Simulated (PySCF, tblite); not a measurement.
Isomers of C4H11FOSi, one GFN2-xTB conformer each. Single-point energies are computed at PBE0/pcSseg-1 (PySCF, gas phase, no added dispersion term), electronic only.

Problem. Rank them by PBE0/pcSseg-1 energy, lowest first (kJ/mol).
A. `[CH3:1][CH:2]([CH3:3])[O:4][Si@H:5]([CH3:6])[F:7]` with C1–C2–O4–Si5 159°, C2–O4–Si5–C6 177°
B. `[CH3:1][O:2][SiH2:3][CH2:4][CH2:5][CH2:6][F:7]` with C1–O2–Si3–C4 -179°, O2–Si3–C4–C5 -177°, Si3–C4–C5–C6 -178°, C4–C5–C6–F7 -178°
C. `[CH3:1][CH2:2][CH2:3][C@@H:4]([F:5])[SiH2:6][OH:7]` with C1–C2–C3–C4 180°, C2–C3–C4–F5 64°, C3–C4–Si6–O7 -65°, C4–Si6–O7–H -45°

Solution. A (0.0), C (220.6), B (257.4).

As drawn, the lowest has an Si–F bond, which the highest lacks. GFN2-xTB itself gives, in the same order: 0.0, 178.2, 196.7. Both levels put the same isomer lowest; measured from each level's own lowest isomer, the values differ by up to 60.7 kJ/mol (CO[SiH2]CCCF: 196.7 against 257.4).

Problem. Which frontier levels, dipoles and rotational constants go with these structures?

Solution. 
```tsv
SMILES	HOMO (eV, PBE0/pcSseg-1)	LUMO (eV)	dipole (D)	A, B, C (MHz)
CC(C)O[Si@H](C)F	-8.40	1.44	1.49	3547, 1304, 1052
CCC[C@@H](F)[SiH2]O	-7.88	0.46	1.02	4051, 964.3, 899.7
CO[SiH2]CCCF	-8.13	0.63	2.50	11008, 613.8, 594.0
```

Problem. What happens when harmonic zero-point energies from GFN2-xTB frequencies are added?

Solution. 
```csv
SMILES,ZPE (kJ/mol),electronic (kJ/mol),with ZPE (kJ/mol)
CC(C)O[Si@H](C)F,380.7,0.0,0.0
CCC[C@@H](F)[SiH2]O,375.1,220.6,215.1
CO[SiH2]CCCF,374.9,257.4,251.7
```

The zero-point energies span 5.8 kJ/mol. The order is unchanged.

Wall-clock times with 18 atoms in the input: PBE0/pcSseg-1 NMR shielding in PySCF (3 runs), 21 to 59 s each. They ran on one thread of Arm Neoverse N1 or Intel Xeon Platinum 8581C (where recorded). Each time covers all that its run computed. Some hosts were shared with other jobs, which can slow a run.
